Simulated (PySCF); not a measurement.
PySCF was given this input:
```python
from pyscf import gto, scf

mol = gto.Mole()
mol.atom = '''
    Te    0.000243   -0.005206    0.196833
    Cl    1.523600   -1.933543   -0.203646
    Cl    1.938064    1.527298   -0.112629
    Cl   -1.523972    1.941505   -0.097392
    Cl   -1.938436   -1.519337   -0.188409
'''
mol.basis = 'sto-3g'
mol.charge = -1
mol.spin = 1
mol.verbose = 4
mol.build()

mf = scf.UHF(mol)
mf.kernel()
```

What is the computed <S^2> (PySCF with HF/STO-3G)?

0.775

Predict the nuclear repulsion energy at this geometry.

988.9835 Eh

What is the computed HOMO energy (HF/STO-3G)?

-1.53 eV

The <S^2> and HOMO energy belong to the state on which the SCF converged, which isn't shown to be the lowest. The nuclear repulsion depends only on the nuclei and their positions.
